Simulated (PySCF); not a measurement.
17O chemical shifts

Calculated, not measured (PySCF 2.14.0 with density-fitted response routines): GIAO PBE0/pcSseg-1 shieldings, geometry from GFN2-xTB. Averaged over atoms made equivalent by symmetry, fast rotation or ring inversion, relativity neglected, no solvent, one conformer.

Shieldings were converted by a linear fit to measured shifts: 17O (scatter 10.7 ppm rms, 12.2 ppm with the 3 outliers that the fit left out vs liquid water, solution or neat liquid). A few per cent of atoms miss by over 2 rms, more outside the fitted compound classes.

**Question.** Give the 17O shifts of `Cc1cc(=O)c(C(F)(F)F)co1`, `O=S1(=O)CCC[C@@H]1F`, `O=S1(=O)CC(CF)C1`, `C=CCO[C@H](C)C(=O)OC`, `C/C=C(/C)[C@H](OC)OC=O`, `C[P@@](=O)(CO)c1ccoc1`, `CCC[Si@@H](S)OC`, `C1C[SiH2]O[SiH2]1`.

**Answer.** 
```
                                                                      compound                                  environment  δ (ppm)
[CH3:1][c:2]1[cH:3][c:4](=[O:5])[c:6]([C:7]([F:8])([F:9])[F:10])[cH:11][o:12]1                          O5: carbonyl oxygen    453.2
[CH3:1][c:2]1[cH:3][c:4](=[O:5])[c:6]([C:7]([F:8])([F:9])[F:10])[cH:11][o:12]1                             O12: ring oxygen    172.1
                       [O:1]=[S:2]1(=[O:3])[CH2:4][CH2:5][CH2:6][C@@H:7]1[F:8]                               O3: S=O oxygen    172.2
                       [O:1]=[S:2]1(=[O:3])[CH2:4][CH2:5][CH2:6][C@@H:7]1[F:8]                               O1: S=O oxygen    162.1
                       [O:1]=[S:2]1(=[O:3])[CH2:4][CH:5]([CH2:6][F:7])[CH2:8]1                               O3: S=O oxygen    216.6
                       [O:1]=[S:2]1(=[O:3])[CH2:4][CH:5]([CH2:6][F:7])[CH2:8]1                               O1: S=O oxygen    166.6
          [CH2:1]=[CH:2][CH2:3][O:4][C@H:5]([CH3:6])[C:7](=[O:8])[O:9][CH3:10]                    O8: ester carbonyl oxygen    358.3
          [CH2:1]=[CH:2][CH2:3][O:4][C@H:5]([CH3:6])[C:7](=[O:8])[O:9][CH3:10]                      O9: ester alkoxy oxygen    126.5
          [CH2:1]=[CH:2][CH2:3][O:4][C@H:5]([CH3:6])[C:7](=[O:8])[O:9][CH3:10]                             O4: ether oxygen     19.4
         [CH3:1]/[CH:2]=[C:3](/[CH3:4])[C@H:5]([O:6][CH3:7])[O:8][CH:9]=[O:10]                   O10: ester carbonyl oxygen    353.4
         [CH3:1]/[CH:2]=[C:3](/[CH3:4])[C@H:5]([O:6][CH3:7])[O:8][CH:9]=[O:10]                      O8: ester alkoxy oxygen    198.0
         [CH3:1]/[CH:2]=[C:3](/[CH3:4])[C@H:5]([O:6][CH3:7])[O:8][CH:9]=[O:10]                             O6: ether oxygen     15.6
          [CH3:1][P@@:2](=[O:3])([CH2:4][OH:5])[c:6]1[cH:7][cH:8][o:9][cH:10]1                     O9: aromatic ring oxygen    245.9
          [CH3:1][P@@:2](=[O:3])([CH2:4][OH:5])[c:6]1[cH:7][cH:8][o:9][cH:10]1                               O3: P=O oxygen     21.0
          [CH3:1][P@@:2](=[O:3])([CH2:4][OH:5])[c:6]1[cH:7][cH:8][o:9][cH:10]1                           O5: alcohol oxygen    -43.3
                                                               CCC[Si@@H](S)OC                       oxygen bonded to C, Si    -14.4
                                                             C1C[SiH2]O[SiH2]1  oxygen bonded to 2 Si, in a 5-membered ring    -10.1
```

Cost: 8 timed runs behind this (PBE0/pcSseg-1 NMR shielding; inputs of 13 to 22 atoms) took 21 to 83 s of wall time each (median 39 s), on one thread of various Arm Neoverse and Intel Xeon processors (where recorded). Some hosts were shared with other jobs.
